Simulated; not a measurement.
Fl, 114 electrons, occupied as [Rn] 5f14 6d9 7s2 7p3 (a chosen configuration; the ground configuration is not known).

All-electron calculation, non-relativistic Kohn-Sham, PBE, spin-unpolarised, spherical densities, point nucleus; relativity is left out, which matters for an element this heavy. Program: a radial shooting solver on a logarithmic mesh with Libxc functionals.

Energy parts (Ry):
total: -85392.3450
kinetic: 85378.7096
electron-nucleus: -202237.9806
Hartree: 32701.0110
exchange-correlation: -1234.0850

Orbitals (lengths in bohr, moments of r in powers of bohr; <r^-3> diverges for s and p1/2; r(90%) holds 90 % of the orbital's charge):
| orbital | occ. | eigenvalue (Ry) | <1/r> | <r^-3> | r(90%) |
|---|---|---|---|---|---|
| 1s | 2 | -11524.88 | 113.4 | - | 0.0235 |
| 2s | 2 | -2089.057 | 27.14 | - | 0.0841 |
| 2p | 6 | -2035.270 | 27.20 | 54910 | 0.0745 |
| 3s | 2 | -567.0157 | 10.89 | - | 0.196 |
| 3p | 6 | -539.4373 | 10.87 | 13000 | 0.189 |
| 3d | 10 | -487.8645 | 10.85 | 2419 | 0.168 |
| 4s | 2 | -162.2748 | 5.144 | - | 0.393 |
| 4p | 6 | -148.6008 | 5.080 | 3716 | 0.392 |
| 4d | 10 | -122.8690 | 4.960 | 652.8 | 0.388 |
| 4f | 14 | -86.56035 | 4.788 | 186.7 | 0.367 |
| 5s | 2 | -41.04105 | 2.556 | - | 0.754 |
| 5p | 6 | -34.98424 | 2.476 | 1063 | 0.776 |
| 5d | 10 | -23.93329 | 2.307 | 168.6 | 0.828 |
| 5f | 14 | -9.65277 | 1.993 | 37.60 | 0.961 |
| 6s | 2 | -7.41568 | 1.183 | - | 1.55 |
| 6p | 6 | -5.32826 | 1.094 | 221.5 | 1.68 |
| 6d | 9 | -1.96749 | 0.8829 | 25.04 | 2.13 |
| 7s | 2 | -0.73477 | 0.4512 | - | 4.01 |
| 7p | 3 | -0.33075 | 0.3631 | 19.97 | 5.09 |

The highest occupied level is 7p at -4.500 eV. The density falls to 0.001 e/bohr^3 at r = 5.15 bohr. Virial ratio -V/T = 2.00016. Summed over all electrons, <r^2> = 107.3 bohr^2, which gives a Langevin (diamagnetic) susceptibility term of -85 x 10^-6 cm^3/mol. The electron density at the nucleus is 1.077e+06 e/bohr^3.

Timing: the run behind this took 0.4 s on one thread of Intel Xeon Platinum 8259CL. The host was shared, so the time is rough.
